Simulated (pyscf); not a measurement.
O=Si(OH)–OH -> O=Si(OH)–OH (hydrogen shift; singlet surface; H–O broken, H–O formed). Single points on ωB97X-D3(BJ)/def2-SVP structures (PySCF, gas phase). MP2 and CC: frozen core, UHF for open shells. ΔMP2 is the change of the MP2 total energy from the triple- to the quadruple-zeta basis. Energies in eV from the reactant's lowest minimum found.

| level | barrier | reaction energy |
|---|---|---|
| r²SCAN/def2-TZVP | 1.77 | 0.00 |
| ωB97M-D3(BJ)/def2-TZVP | 1.92 | 0.00 |
| HF/def2-TZVP | 2.51 | 0.00 |
| MP2/def2-QZVPP | 1.89 | 0.00 |
| CCSD/def2-TZVPP | 2.07 | 0.00 |
| CCSD(T)/def2-TZVPP | 1.96 | 0.00 |
| CCSD(T)/def2-TZVPP + ΔMP2(QZVPP) | 1.96 | 0.00 |

On the reactant side the descent ends in a point that may be a rotor saddle (no frequency run), 0.06 eV over the lowest minimum found and 1.90 eV under the saddle at ωB97X-D3(BJ)/def2-TZVP. At the saddle the moving H also comes close to Si, since it passes between two O atoms bound to that same Si; this contact alone does not show that Si assists the step. One saddle was located; it need not be the lowest between these sides. The CCSD(T) − MP2 part came from the unnamed code, without density fitting, on the same reference.
